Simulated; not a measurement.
Stepwise reaction of `BB(C)C` with hydrogen, as a gas-phase model of exchange steps in deposition or etching. ΔE in kJ/mol; ΔG adds harmonic PBE0-D4 terms to CCSD(T)/CBS, at 1 bar.

Gas-phase electronic energies from the program, PBE0-D4/def2-TZVP geometries. CCSD(T)/CBS is the MP2 limit (def2-TZVPP, def2-QZVPP) plus CCSD(T) − MP2 in def2-TZVPP, frozen cores. This one scheme is used for every species. Functionals use def2-TZVPP. B3LYP here is the variant with VWN-RPA as its local correlation; programs differ in this.

```json
{"step": "2", "reaction": "`BBC` + H₂ → `BB` + CH₄", "PBE-D4": "-18.2", "B3LYP-D4": "-25.6", "ωB97M-V": "-23.5", "CCSD(T)/CBS": "-23.3", "ΔG(500 K)": "-8.2"}
```

(1) Give the row of step 1, `BB(C)C` + H₂ → `BBC` + CH₄. (Estimate.)

(2) By hand: ΔE of the 2 steps together at CCSD(T)/CBS.

Results:

(1) The program gave:
| step | reaction | PBE-D4 | B3LYP-D4 | ωB97M-V | CCSD(T)/CBS | ΔG(500 K) |
| --- | --- | --- | --- | --- | --- | --- |
| 1 | `BB(C)C` + H₂ → `BBC` + CH₄ | -20.1 | -26.0 | -23.6 | -22.1 | -21.3 |

(2) (-22.1) + (-23.3) = -45.4 kJ/mol, or -22.7 kJ/mol a step.

In ΔE the steps differ by no more than 1.2 kJ/mol. All are downhill at CCSD(T)/CBS. ΔG lies between -21.3 and -8.2 kJ/mol a step. PBE-D4 differs from CCSD(T)/CBS by 2.0 to 5.1 kJ/mol a step. Isolated molecules leave out the surface, adducts and barriers. Largest T1 diagnostic: 0.012.

Wall times of runs on species here (2 to 12 atoms): PBE0-D4/def2-TZVPP single point (5 runs), 0.05 to 2.7 s each; B97M-V/def2-TZVPP single point (5 runs), 0.15 to 9.5 s each; PBE0-D4/def2-TZVP relaxation (5 runs), 0.15 to 22 s each; PBE0-D4/def2-TZVP vibrational analysis (5 runs), 0.15 s to 2.4 min each. They ran on 2 threads of Arm Neoverse V1 or Arm Neoverse V2 (where recorded). Some hosts were shared, so the times are rough. The program was a development build.
